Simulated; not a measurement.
Starting geometry of a relaxation: Si(OH)4 (intended: SMILES O[Si](O)(O)O), torsions set: O1-Si2-O3-H7 = 0 deg, O1-Si2-O4-H8 = 90 deg.

```xyz
9

O      0.5889     1.1502    -0.7967
Si    -0.1379    -0.0420     0.0330
O     -1.1998     0.6678     1.0377
O     -0.7901    -1.0444    -1.0679
O      0.8415    -0.9469     0.9603
H      0.8248     1.9487    -0.3330
H     -1.2695     1.6177     1.0272
H     -0.2638    -1.7689    -1.3926
H      1.4062    -1.5818     0.5318
```
Charge 0, spin multiplicity 1.

### Question
What does the optimisation end at, by B3LYP (VWN5)/def2-TZVP, restricted?

### Answer
After 19 energy evaluations the energy has fallen by 27.65 kJ/mol and the intended bonds are there. The end point (Cs): very flat minimum (lowest mode 16 cm⁻¹; its symmetry is not resolved). The set torsions now read 68, 0°.

Final geometry:
```xyz
9

O      0.6946     0.9614    -0.9227
Si    -0.0420    -0.0559     0.1417
O     -1.0595     0.7158     1.1580
O     -0.8158    -1.1392    -0.8137
O      1.0036    -0.7751     1.1678
H      1.2261     1.6776    -0.5659
H     -1.8544     1.1016     0.7828
H     -0.7207    -1.0199    -1.7621
H      1.5684    -1.4658     0.8139
```

Another start of this set ends 7.45 kJ/mol lower at this level (same bonds; that end against this one: another conformation, H–O–Si–O torsions 37/81° against 0/44/50/57/59/68°; S4). Bonds are judged by distance (1.2 times the sum of covalent radii, 1.32 for bridging hydrogen, 1.5 where pieces are held stiffly; atoms across a flat four-ring of two O, N, S or halogen bridges, and doubly bridged s-block atoms, are not joined).
